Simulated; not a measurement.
The scandium ion Sc20+, configuration 1s1 (the NIST ground configuration). Calculated with a radial shooting solver on a logarithmic mesh with Libxc functionals: Dirac Kohn-Sham, LDA (Slater exchange, Perdew-Zunger correlation), spin-unpolarised, spherical densities, finite nucleus; Fermi nuclear charge, rms radius 3.5459 fm.

Unscreened Slater integrals over Kohn-Sham orbitals (eV). Large and small components are both included. Empty in this configuration: 2s1/2.

integral,value
"F0(1s1/2,1s1/2)",358.27
"F0(1s1/2,2s1/2)",119.03
"G0(1s1/2,2s1/2)",12.444
"F0(2s1/2,2s1/2)",85.043

The run behind this needed 0.01 s of wall time on one thread (processor not recorded).
